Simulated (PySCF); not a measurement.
An unknown is described by computed data only.

Formula: C4H3NO2S.

- 13C NMR: chemical shifts (computed TMS as zero) by class: 163.8 (1 C), 141.0 (1 C), 135.3 (1 C), 132.4 (1 C) ppm [GIAO B97-2/pcSseg-2]
- NMR, other nuclei: isotropic shieldings of nuclei other than C and H, by class: -125 (1 N), -278 (2 O), 274 (1 S) ppm [GIAO B97-2/pcSseg-2]
- Rotational structure: rotational constants A, B, C: 3.872, 1.536, 1.100 GHz [PBE0-D3(BJ)/def2-TZVP]
- Dipole: 4.95 D [B97-2/pcSseg-2]
- 1H NMR: chemical shifts (computed TMS as zero) by class: 8.17 (1 H), 7.55 (1 H), 7.20 (1 H) ppm [GIAO B97-2/pcSseg-2]

The electronic properties come from PySCF, for the isolated species, density fitting. Levels stand in brackets. Isolated species at its PBE0-D3(BJ)/def2-TZVP geometry, gas phase. NMR values are class means; diastereotopic atoms form classes of their own.

Q: Give a SMILES that accounts for the data.

A: Numbering: `[O:1]=[N+:2]([O-:3])[c:4]1[cH:5][cH:6][cH:7][s:8]1`. 4 carbons fall into 4 classes; from least to most shielded: aromatic carbon bearing nitrogen [C4] (163.8 ppm), aromatic CH next to a ring sulfur [C7] (141.0 ppm), aromatic CH carbon [C5] (135.3 ppm), aromatic CH carbon [C6] (132.4 ppm). Hydrogen classes from least to most shielded: 1 H on an aromatic CH carbon, C5 (8.17 ppm), 1 H on an aromatic CH next to a ring sulfur, C7 (7.55 ppm), 1 H on an aromatic CH carbon, C6 (7.20 ppm). The other shieldings belong to: -125 ppm, nitro nitrogen [N2]; -278 ppm, nitro oxygen [O1/O3]; 274 ppm, thiophene-type sulfur [S8]. The optimised geometry has point group Cs and is an asymmetric top. Structure: `c1(cccs1)[N+]([O-])=O`. The assignments are read from this structure; whether some other isomer fits the data as well wasn't checked.

Shape of the structure used: `[O:1]=[N+:2]([O-:3])[c:4]1[cH:5][cH:6][cH:7][s:8]1`: O1–N2–C4–C5 180°.

Wall time of the runs with 11 atoms in the input: B97-2/pcSseg-2 NMR shielding, 45 s; PBE0-D3(BJ)/def2-TZVP geometry optimisation, 5.7 min. They ran on one thread of Arm Neoverse V2. Each time covers all that its run computed. The hosts were shared, so the times are rough.
